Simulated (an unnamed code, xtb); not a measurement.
Pulling on the Se1–H2 bond in FHSe (SMILES F[SeH]) (multiplicity 1 held, fragments rigid). Energies count from the point at 1.478 Å.
Geometry at that point (charge 0, multiplicity 1):
```xyz
3

Se    -0.1156    -0.2234     0.2595
H     -0.8996    -0.9550    -0.7575
F      0.5367     0.9499    -0.8963
```

Restricted levels (R-, RO-) in cc, def2 and unpolarised 6-31G sets keep to the state of the molecule at rest. Curves can end on different states.

Correlated levels freeze the cores. Filled d and f shells under p-block atoms count as core.

Run with the unnamed code; xtb for the GFN methods. Each number belongs to the level named beside it. The GFN methods have no spin term and hold the electronic entropy of 300 K.

Task: One of these levels gives 82.29 kcal/mol for the energy at R = 4.729 Å. Which?
A. R-SCS-MP2/cc-pVDZ
B. GFN2-xTB
C. R-CCSD(T)/cc-pVDZ
D. R-HF/cc-pVDZ

Result: B, GFN2-xTB. The others give 174.92 (R-HF/cc-pVDZ), 71.87 (R-SCS-MP2/cc-pVDZ), 66.49 (R-CCSD(T)/cc-pVDZ). This far out, coupled cluster on a closed-shell reference breaks down (largest doubles amplitude 0.87) and its curve ends too high or turns over, so the R-CCSD(T) value, like the R-HF and R-SCS-MP2 ones, shows a failure of the method and is not the bond's true energy.

Doubts at one or more of the structures used: a restricted determinant that unrestricted orbitals would lower (R-HF/cc-pVDZ, R-SCS-MP2/cc-pVDZ, R-CCSD(T)/cc-pVDZ); other coupled-cluster roots lie near (R-CCSD(T)/cc-pVDZ).
